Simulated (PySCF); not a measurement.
**SiGeH5NOF2**

The system: SiGeH5NOF2, a small molecule; neutral, singlet. The structure, one conformer, was relaxed in the gas phase by PBE0-D3(BJ)/def2-SVP. No frequency run checks that it is a minimum.

SMILES: [OH][Ge]([F])([F])[NH][SiH3]

Coordinates in Å:
```
Ge1    -0.141   -1.230   -0.302
N2     -0.416    0.522   -0.154
Si3     0.595    1.687    0.675
O4     -1.414   -1.913   -1.276
F5      1.409   -1.586   -0.966
F6     -0.065   -2.035    1.221
H7     -1.285    0.832   -0.581
H8      1.070    2.750   -0.260
H9     -0.146    2.346    1.792
H10     1.754    0.922    1.212
H11    -1.380   -2.874   -1.344
```

Shieldings: GIAO PBE0/pcSseg-1. Shifts are against computed references at the same level: H TMS (σ 31.27 ppm), Si TMS (σ 352.0 ppm). Core levels by delta-SCF with SCAN, pcX-2 on the ionised atom and pcseg-1 elsewhere, spin-free X2C (2p3/2 is the spin-free 2p value less a third of a first-order spin-orbit splitting); from the vacuum level, for chosen atoms.

**Question.** Give the NMR and core-level values of the distinct atoms.

**Answer.** 
```csv
atoms,bonded to,σ (ppm),δ (ppm),core level (eV)
Ge1,2 F + 1 N + 1 O,1365.9,-,-
N2,1 Ge + 1 Si + 1 H,254.5,-,1s 405.20
Si3,1 N + 3 H,401.1,-49.1,2p3/2 107.62
O4,1 Ge + 1 H,290.3,-,1s 539.27
F5,1 Ge,330.0,-,1s 691.92
F6,1 Ge,327.5,-,1s 691.90
H7,1 N,30.83,0.44,-
H8 H9 H10,1 Si,26.47,4.80,-
H11,1 O,29.44,1.83,-
```

Values are those of this one static structure, with the three H of a rotating XH3 group averaged; atoms that internal rotation interchanges would show their mean in an NMR spectrum.

**Question.** By CAM-B3LYP/def2-SVPD (TDDFT singlets, Tamm-Dancoff triplets, ionisation by delta-SCF), where does absorption start, and what does vertical ionisation take?

**Answer.** The lowest singlet lies at 6.40 eV (f 0.011), the strongest of the first 6 at 8.03 eV (f 0.064), the lowest triplet at 5.95 eV; vertical ionisation takes 10.60 eV.

Shieldings and excitations lack spin-orbit coupling, which matters at and next to atoms heavier than Zn.

Timing: 3 timed runs behind this (inputs of 11 atoms) took 24 to 97 s of wall time each, on one thread of Intel Xeon Platinum 8259CL. For example: PBE0/pcSseg-1 NMR shielding, 24 s; TDDFT CAM-B3LYP/def2-SVPD, 97 s. This isn't a like-for-like benchmark. The hosts were shared, so the times are rough.
